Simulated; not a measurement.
Values are calculated unless marked as measured or tabulated.
The nuclear charge of neutral protactinium is varied continuously with 91 electrons held in [Rn] 5f2 6d1 7s2. Level of theory: Dirac Kohn-Sham, BLYP, spin-unpolarised, spherical densities, finite nucleus; open shells fill j = l - 1/2 first; Fermi nuclear charge, rms radius 5.6995 fm (a radial shooting solver on a logarithmic mesh with Libxc functionals). By the Hellmann-Feynman theorem dE/dZ = E(electron-nucleus)/Z, the electronic potential at the nucleus (averaged over a nucleus of fixed radius).

Z      E (hartree)  E(electron-nucleus)/Z (hartree)   HOMO  e(HOMO) (eV)  <r> HOMO (bohr)
91     -27287.7030                         -771.485  5f5/2        -2.156            1.610
91.25  -27481.0370                         -775.189  6d3/2        -4.056            3.071
91.5   -27675.2981                         -778.902  6d3/2        -5.886            2.918
91.75  -27870.4886                         -782.625  6d3/2        -7.854            2.791
92     -28066.6113                         -786.359  6d3/2        -9.946            2.684

 No converged solution with all levels bound was reached at Z = 90.75.

Time and hardware: 6 timed runs behind this (1 unconverged or failed) lasted 0.26 to 1.2 s of wall time each (median 0.27 s), on one thread (processor not recorded).
